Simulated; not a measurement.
W+, 73 electrons, occupied as [Xe] 4f14 5d4 6s1. Method: Dirac Kohn-Sham, PBE, spin-unpolarised, spherical densities, point nucleus; open shells fill j = l - 1/2 first; computed with a radial shooting solver on a logarithmic mesh with Libxc functionals.

Normalised radial functions P(r) = r R(r) (large component), r in bohr:

r           5p3/2
0.002673   0.0065
0.004184   0.0144
0.006601   0.0317
0.01041    0.0659
0.01643    0.1252
0.02592    0.2044
0.0409     0.2509
0.06453    0.1436
0.101     -0.1661
0.1594    -0.3489
0.2514     0.1016
0.3967     0.5274
0.6259    -0.1597
0.9875    -0.9806
1.558     -0.7805
2.439     -0.2414
3.848     -0.0247
6.07      -0.0005
9.578     0.0000

5p3/2: eigenvalue -47.521 eV, 3 radial nodes at r = 0.0814, 0.235, 0.584 bohr, <r> = 1.28 bohr, 90 % of the charge inside 1.88 bohr.

The run behind this took 0.26 s (wall time) on one thread (processor not recorded).
